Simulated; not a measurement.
Total energies of Ga(THF)Et3 (C10H23GaO) from the program at PBE0-D4/def2-SVP, gas phase (1 Eh = 27.2114 eV = 2625.5 kJ/mol). The reference geometry is relaxed at PBE-D4/def2-SVP.

```csv
atom,x (Å),y (Å),z (Å)
Ga1,0.766,0.487,0.405
O2,-0.356,-1.318,-0.202
C3,-0.904,-1.420,-1.537
C4,-2.443,-1.434,-1.378
C5,-2.670,-1.407,0.152
C6,-1.326,-1.875,0.707
H7,-0.527,-2.356,-2.002
H8,-0.516,-0.560,-2.115
H9,-2.916,-0.564,-1.872
H10,-2.872,-2.347,-1.835
H11,-2.876,-0.375,0.499
H12,-3.509,-2.052,0.476
H13,-1.081,-1.502,1.719
H14,-1.233,-2.985,0.700
C15,-0.789,1.756,0.605
C16,-0.341,3.171,1.003
H17,-1.494,1.359,1.368
H18,-1.358,1.796,-0.351
H19,-1.190,3.881,1.116
H20,0.206,3.174,1.970
H21,0.346,3.615,0.251
C22,1.916,0.668,-1.239
C23,1.401,1.638,-2.310
H24,2.077,-0.346,-1.671
H25,2.925,0.986,-0.892
H26,2.073,1.713,-3.194
H27,0.400,1.348,-2.698
H28,1.282,2.667,-1.910
C29,1.597,-0.316,2.048
C30,2.419,-1.583,1.781
H31,0.820,-0.506,2.822
H32,2.247,0.474,2.489
H33,2.906,-1.990,2.695
H34,1.794,-2.399,1.358
H35,3.226,-1.398,1.041
```

```json
{"state": "charge 0 singlet", "geometry": "reference", "energy (Eh)": "-2393.61216"}
{"state": "charge 1 doublet", "geometry": "reference", "energy (Eh)": "-2393.32158"}
{"state": "charge 1 doublet", "geometry": "relaxed at PBE-D4/def2-SVP", "energy (Eh)": "-2393.35508"}
{"state": "free Ga atom (doublet)", "geometry": "–", "energy (Eh)": "-1924.30552"}
{"state": "free O atom (triplet)", "geometry": "–", "energy (Eh)": "-74.92490"}
{"state": "free C atom (triplet)", "geometry": "–", "energy (Eh)": "-37.76066"}
{"state": "free H atom (doublet)", "geometry": "–", "energy (Eh)": "-0.50029"}
```

(1) Work out the vertical ionisation energy to the doublet.

(2) How much does the charge 1 doublet relax, and what is the adiabatic ionisation energy?

(3) What is the binding energy per atom against free atoms?

(1) E(charge 1 doublet) − E(charge 0 singlet) = -2393.32158 − (-2393.61216) = 0.29058 Eh = 7.91 eV. For comparison, −ε of the highest occupied level is 6.20 eV at this level, 1.71 eV less.

(2) Relaxation: -2393.32158 − (-2393.35508) = 0.03350 Eh = 0.91 eV. Adiabatic ionisation energy: 0.25708 Eh = 7.00 eV, without zero-point energy. 

(3) Atoms: 1 × (-1924.30552) + 1 × (-74.92490) + 10 × (-37.76066) + 23 × (-0.50029) = -2388.34369 Eh. Binding: -2388.34369 − (-2393.61216) = 5.26847 Eh = 143.36 eV, or 4.10 eV for each of 35 atoms (no zero-point energy, no counterpoise term).

Time and hardware: 3 timed runs behind this (PBE0-D4/def2-SVP single point; inputs of 35 atoms) took 19 to 96 s of wall time each, on 4 threads of Arm Neoverse V1. Launch command: `dft run in.yaml --threads 4 --pin off --events-out ev --progress --plain --max-ram 6963MiB`. The hosts were shared, so the times are rough. The program was a development build.
